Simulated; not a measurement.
Input:

Input:
```yaml
crystal:
  periodic: [false, false, false]
  atoms:
    - {symbol: Si, position_ang: [0.12974343, -0.20559438, 0.64864624]}
    - {symbol: F, position_ang: [-0.35503346, 1.37060487, 0.25828291]}
    - {symbol: F, position_ang: [1.29391208, -0.27006704, -0.58133291]}
    - {symbol: F, position_ang: [-1.07251405, -0.92705200, -0.30272837]}
basis:
  gaussian:
    orbitals: def2-TZVP
hamiltonian:
  xc: b3lyp
  dispersion: d3bj
total_charge: -1
relax: {f_tol: 0.002, max_steps: 150}
```

### Question
What final total energy does it print?

### Answer
-589.41798 Eh (B3LYP-D3(BJ)/def2-TZVP). The basis has 130 functions.
